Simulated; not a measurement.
Values are calculated unless marked as measured or tabulated.
Q: Ionisation of the radon ion Rn3+, [Hg] 6p3, to [Hg] 6p2 as the strength of local exchange is varied. Code: a radial shooting solver on a logarithmic mesh with Libxc functionals. Model: scalar-relativistic Kohn-Sham, Slater X-alpha exchange (alpha = 2/3 is LDA exchange), no correlation, spin-unpolarised, spherical densities, point nucleus.

alpha  E(Rn3+) (hartree)  exchange (hartree)  IE (eV)  -e of the level emptied (eV)  <r> of it (bohr)
0.667        -23533.3409           -397.5611   38.553                   33.520 (6p)             2.170
0.693        -23548.9492           -413.3298   38.930                   33.887 (6p)             2.162
0.865        -23652.4630           -518.1582   41.473                   36.361 (6p)             2.106
0.883        -23663.3219           -529.1801   41.744                   36.625 (6p)             2.100
0.913        -23681.4309           -547.5715   42.197                   37.067 (6p)             2.091
1.026        -23749.7641           -617.0890   43.926                   38.755 (6p)             2.057
1.029        -23751.5809           -618.9398   43.972                   38.800 (6p)             2.056
?            -23606.6689           -471.7289   40.340                   35.257 (6p)             2.130

Which alpha was used in the last row?

A: alpha = 0.789. NIST Atomic Spectra Database: 37 +/- 1.7 eV (theoretical). The central value is not met in this range of alpha. Spin polarisation and multiplet splitting are left out, so open shells lie too high by an amount that depends on their filling. Spin-orbit splitting is averaged out at the scalar-relativistic level.

Beside tabulated values, note that spin-unpolarised runs miss the spin-polarisation part of the exchange energy of open shells, and scalar-relativistic runs lack spin-orbit coupling.

Timing: 16 timed runs behind this took 0.21 s of wall time each, on one thread (processor not recorded).
